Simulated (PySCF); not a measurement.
Core-level binding energies of CoCl(CO)4

CoCl(CO)4, C4ClCoO4 (singlet state).
Geometry (PBE0-D3(BJ)/def2-SVP, Å), atoms numbered from 1 in this order:
```
atom  x, y, z in Å
Co1    0.0190   -0.0062    0.0887
Cl2    0.0525    0.0300    2.3490
C3    -0.0051   -0.0359   -1.6744
O4    -0.0200   -0.0557   -2.8105
C5     1.8348   -0.0139    0.2261
O6     2.9579   -0.0167    0.3915
C7    -0.8852    1.5664    0.2409
O8    -1.4500    2.5355    0.4151
C9    -0.9018   -1.5611    0.2894
O10   -1.4775   -2.5191    0.4888
```

Computed with delta-SCF UKS SCAN, pcX-2 on the ionised atom (unc-x2c-TZVPall on a metal), pcseg-1 elsewhere, spin-free X2C (PySCF 2.14.0). These are vertical core ionisation energies against the vacuum level, from separate self-consistent calculations with and without the core hole.

Problem. Give the core binding energies atom by atom.

Solution. 
```csv
atom(s),environment,level,binding energy (eV),2p1/2 (eV),count
Cl2,chlorine bonded to Co,Cl 2p3/2,204.65,206.30,1
Cl2,chlorine bonded to Co,Cl 1s,2827.27,–,1
O4/O6/O8/O10,oxygen bonded to C,O 1s,540.92,–,4
```

Problem. Which photon energy gives electrons from O 1s of O4/O6/O8/O10 a kinetic energy of 20 eV, and what is their de Broglie wavelength?

Solution. hν = 540.92 + 20 = 560.92 eV, recoil neglected; λ = 12.264 Å/√(E/eV) = 2.74 Å.

Topologically equivalent atoms share the value of their first member; where this conformer doesn't relate them by symmetry, their own values could differ. Not every level is listed. The 2p values add to the ΔSCF energy of one spin-free hole a correction within the shell (spin–orbit coupling, ligand field). 2p1/2 minus 2p3/2 (ligand field included): Cl 1.65 eV. No level of carbon or cobalt is listed. Geometry: PBE0-D3(BJ)/def2-SVP; no solvent, vibrations or thermal averaging. Metal 2p energies of this one-determinant scheme are less reliable than its 1s energies.

Timing: the PySCF run behind this (10 atoms in its input) took 50 s of wall time on one thread of Intel Xeon 6975P-C, with a peak memory of 0.82 GiB. The host was shared with other jobs.
